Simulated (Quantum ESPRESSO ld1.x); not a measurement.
The run below uses ld1.x (Quantum ESPRESSO 7.5).

```
 &input
    zed=93.0,
    iswitch=1,
    rel=2,
    dft='BLYP',
    config='[Rn] 5f4 6d1 7s2',
    cau_fact=1370.36,
    rel_dist='average',
    verbosity='high',
    lsmall=.true.,
    prefix='ld1',
    max_out_wfc=37,
    file_charge='ld1.rho',
 /
```

It prints (banner and zero overlaps left out):

```
     Program LD1 v.7.5 starts

 classical turning point too close to mesh           7           0          -1
     --------------------------- All-electron run ----------------------------

     dirac relativistic calculation

     atomic number is 93.00
     dft =BLYP   lsd =0 sic =0 latt =0  beta=0.20 tr2=1.0E-14
     Exchange-correlation= BLYP
                           (   1   3   1   3   0   0   0)
     mesh =2143 r(mesh) =  99.82319 a.u. xmin = -8.00 dx = 0.00800
     1 Ry =  13.60569312 eV, c = ************

     n l j   nl                  e(Ry)          e(Ha)          e(eV)
     Spin orbit split results
     1 0 0.5 1S 1( 2.00)   -7560.636721948   -3780.318360974-102867.7030533
     2 0 0.5 2S 1( 2.00)   -1314.838612116    -657.419306058 -17889.2906627
     2 1 0.5 2P 1( 2.00)   -1272.567956226    -636.283978113 -17314.1690906
     2 1 1.5 2P 1( 4.00)   -1270.444323725    -635.222161862 -17285.2755984
     3 0 0.5 3S 1( 2.00)    -332.397482090    -166.198741045  -4522.4981362
     3 1 0.5 3P 1( 2.00)    -311.682913897    -155.841456948  -4240.6620782
     3 1 1.5 3P 1( 4.00)    -311.202128458    -155.601064229  -4234.1206590
     4 0 0.5 4S 1( 2.00)     -84.230211710     -42.115105855  -1146.0104122
     4 1 0.5 4P 1( 2.00)     -74.639770910     -37.319885455  -1015.5258178
     4 1 1.5 4P 1( 4.00)     -74.515372890     -37.257686445  -1013.8332965
     3 2 1.5 3D 1( 4.00)    -272.534844366    -136.267422183  -3708.0254578
     3 2 2.5 3D 1( 6.00)    -272.401030699    -136.200515350  -3706.2048301
     5 0 0.5 5S 1( 2.00)     -18.391015670      -9.195507835   -250.2225154
     5 1 0.5 5P 1( 2.00)     -14.658681833      -7.329340916   -199.4415266
     5 1 1.5 5P 1( 4.00)     -14.628824981      -7.314412491   -199.0353034
     4 2 1.5 4D 1( 4.00)     -56.645497393     -28.322748696   -770.7012543
     4 2 2.5 4D 1( 6.00)     -56.613904482     -28.306952241   -770.2714109
     6 0 0.5 6S 1( 2.00)      -2.700143024      -1.350071512    -36.7373174
     5 2 1.5 5D 1( 4.00)      -8.109889033      -4.054944517   -110.3406614
     5 2 2.5 5D 1( 6.00)      -8.103607746      -4.051803873   -110.2552002
     4 3 2.5 4F 1( 6.00)     -31.848018366     -15.924009183   -433.3143645
     4 3 3.5 4F 1( 8.00)     -31.838801452     -15.919400726   -433.1889620
     6 1 0.5 6P 1( 2.00)      -1.662186685      -0.831093342    -22.6152019
     6 1 1.5 6P 1( 4.00)      -1.657466490      -0.828733245    -22.5509804
     5 3 2.5 5F 1( 1.71)      -0.792667439      -0.396333719    -10.7847899
     5 3 3.5 5F 1( 2.29)      -0.791770779      -0.395885389    -10.7725902
     6 2 1.5 6D 1( 0.40)      -0.261504568      -0.130752284     -3.5579509
     6 2 2.5 6D 1( 0.60)      -0.261052907      -0.130526453     -3.5518057
     7 0 0.5 7S 1( 2.00)      -0.243571420      -0.121785710     -3.3139580
     Averaged results
     1 0     1S 1( 2.00)   -7560.636721948   -3780.318360974-102867.7030533
     2 0     2S 1( 2.00)   -1314.838612116    -657.419306058 -17889.2906627
     2 1     2P 1( 6.00)   -1271.152201225    -635.576100613 -17294.9067625
     3 0     3S 1( 2.00)    -332.397482090    -166.198741045  -4522.4981362
     3 1     3P 1( 6.00)    -311.362390271    -155.681195136  -4236.3011321
     4 0     4S 1( 2.00)     -84.230211710     -42.115105855  -1146.0104122
     4 1     4P 1( 6.00)     -74.556838897     -37.278419448  -1014.3974703
     3 2     3D 1(10.00)    -272.454556166    -136.227278083  -3706.9330812
     5 0     5S 1( 2.00)     -18.391015670      -9.195507835   -250.2225154
     5 1     5P 1( 6.00)     -14.638777265      -7.319388633   -199.1707112
     4 2     4D 1(10.00)     -56.626541647     -28.313270823   -770.4433483
     6 0     6S 1( 2.00)      -2.700143024      -1.350071512    -36.7373174
     5 2     5D 1(10.00)      -8.106120261      -4.053060130   -110.2893847
     4 3     4F 1(14.00)     -31.842751558     -15.921375779   -433.2427059
     6 1     6P 1( 6.00)      -1.659039888      -0.829519944    -22.5723876
     5 3     5F 1( 4.00)      -0.792155062      -0.396077531    -10.7778187
     6 2     6D 1( 1.00)      -0.261233571      -0.130616786     -3.5542638
     7 0     7S 1( 2.00)      -0.243571420      -0.121785710     -3.3139580

     final scf error:  4.2E-15 reached in  31 iterations

     Etot =  -52712.291449 Ry,  -26356.145724 Ha, -717187.261259 eV

     Ekin =   52782.135099 Ry,   26391.067549 Ha,  718137.532527 eV
     Encl = -125104.927094 Ry,  -62552.463547 Ha,-1702139.246215 eV
     Eh   =   20498.786093 Ry,   10249.393047 Ha,  278900.192981 eV
     Exc  =    -888.285547 Ry,    -444.142773 Ha,  -12085.740552 eV

     normalization and overlap integrals

     s(1S/1S) =  1.000000  <r> =   0.0162  <r2> =    0.0004  r(max) =   0.0108
     LC norm =  0.99886102 + SC norm =  0.00113898 =  1.00000000
     s(2S/2S) =  1.000000  <r> =   0.0679  <r2> =    0.0054  r(max) =   0.0582
     LC norm =  0.99974362 + SC norm =  0.00025638 =  1.00000000
     s(2P/2P) =  1.000000  <r> =   0.0572  <r2> =    0.0040  r(max) =   0.0450
     LC norm =  0.99974232 + SC norm =  0.00025768 =  1.00000000
     s(2P/2P) =  1.000000  <r> =   0.0573  <r2> =    0.0040  r(max) =   0.0450
     LC norm =  0.99974268 + SC norm =  0.00025732 =  1.00000000
     s(3S/3S) =  1.000000  <r> =   0.1690  <r2> =    0.0325  r(max) =   0.1581
     LC norm =  0.99991080 + SC norm =  0.00008920 =  1.00000000
     s(3P/3P) =  1.000000  <r> =   0.1602  <r2> =    0.0296  r(max) =   0.1471
     LC norm =  0.99991117 + SC norm =  0.00008883 =  1.00000000
     s(3P/3P) =  1.000000  <r> =   0.1604  <r2> =    0.0297  r(max) =   0.1471
     LC norm =  0.99991128 + SC norm =  0.00008872 =  1.00000000
     s(4S/4S) =  1.000000  <r> =   0.3602  <r2> =    0.1458  r(max) =   0.3435
     LC norm =  0.99996799 + SC norm =  0.00003201 =  1.00000000
     s(4P/4P) =  1.000000  <r> =   0.3594  <r2> =    0.1462  r(max) =   0.3408
     LC norm =  0.99996892 + SC norm =  0.00003108 =  1.00000000
     s(4P/4P) =  1.000000  <r> =   0.3597  <r2> =    0.1464  r(max) =   0.3408
     LC norm =  0.99996895 + SC norm =  0.00003105 =  1.00000000
     s(3D/3D) =  1.000000  <r> =   0.1389  <r2> =    0.0224  r(max) =   0.1148
     LC norm =  0.99991199 + SC norm =  0.00008801 =  1.00000000
     s(3D/3D) =  1.000000  <r> =   0.1389  <r2> =    0.0225  r(max) =   0.1148
     LC norm =  0.99991202 + SC norm =  0.00008798 =  1.00000000
     s(5S/5S) =  1.000000  <r> =   0.7418  <r2> =    0.6140  r(max) =   0.7057
     LC norm =  0.99998971 + SC norm =  0.00001029 =  1.00000000
     s(5P/5P) =  1.000000  <r> =   0.7729  <r2> =    0.6695  r(max) =   0.7228
     LC norm =  0.99999055 + SC norm =  0.00000945 =  1.00000000
     s(5P/5P) =  1.000000  <r> =   0.7736  <r2> =    0.6706  r(max) =   0.7286
     LC norm =  0.99999056 + SC norm =  0.00000944 =  1.00000000
     s(4D/4D) =  1.000000  <r> =   0.3555  <r2> =    0.1450  r(max) =   0.3274
     LC norm =  0.99997087 + SC norm =  0.00002913 =  1.00000000
     s(4D/4D) =  1.000000  <r> =   0.3556  <r2> =    0.1451  r(max) =   0.3274
     LC norm =  0.99997088 + SC norm =  0.00002912 =  1.00000000
     s(6S/6S) =  1.000000  <r> =   1.6565  <r2> =    3.0639  r(max) =   1.5089
     LC norm =  0.99999765 + SC norm =  0.00000235 =  1.00000000
     s(5D/5D) =  1.000000  <r> =   0.8589  <r2> =    0.8364  r(max) =   0.7768
     LC norm =  0.99999239 + SC norm =  0.00000761 =  1.00000000
     s(5D/5D) =  1.000000  <r> =   0.8592  <r2> =    0.8369  r(max) =   0.7768
     LC norm =  0.99999239 + SC norm =  0.00000761 =  1.00000000
     s(4F/4F) =  1.000000  <r> =   0.3417  <r2> =    0.1361  r(max) =   0.2768
     LC norm =  0.99997409 + SC norm =  0.00002591 =  1.00000000
     s(4F/4F) =  1.000000  <r> =   0.3418  <r2> =    0.1362  r(max) =   0.2768
     LC norm =  0.99997409 + SC norm =  0.00002591 =  1.00000000
     s(6P/6P) =  1.000000  <r> =   1.8667  <r2> =    3.9207  r(max) =   1.6610
     LC norm =  0.99999816 + SC norm =  0.00000184 =  1.00000000
     s(6P/6P) =  1.000000  <r> =   1.8688  <r2> =    3.9296  r(max) =   1.6610
     LC norm =  0.99999817 + SC norm =  0.00000183 =  1.00000000
     s(5F/5F) =  1.000000  <r> =   1.2522  <r2> =    1.8999  r(max) =   0.9641
     LC norm =  0.99999615 + SC norm =  0.00000385 =  1.00000000
     s(5F/5F) =  1.000000  <r> =   1.2525  <r2> =    1.9009  r(max) =   0.9641
     LC norm =  0.99999615 + SC norm =  0.00000385 =  1.00000000
     s(6D/6D) =  1.000000  <r> =   2.9396  <r2> =   10.2603  r(max) =   2.2511
     LC norm =  0.99999926 + SC norm =  0.00000074 =  1.00000000
     s(6D/6D) =  1.000000  <r> =   2.9414  <r2> =   10.2733  r(max) =   2.2511
     LC norm =  0.99999926 + SC norm =  0.00000074 =  1.00000000
     s(7S/7S) =  1.000000  <r> =   4.6325  <r2> =   24.2698  r(max) =   3.9725
     LC norm =  0.99999972 + SC norm =  0.00000028 =  1.00000000

     LC charge = 92.99298367 + SC charge =  0.00701633 = 93.00000000

     ------------------------ End of All-electron run ------------------------
```

Run on one thread of a shared host, so times are rough (Intel(R) Xeon(R) Processor @ 2.60GHz): 0.9 s of CPU time, 0.93 s wall, 31 iterations on 2143 mesh points.
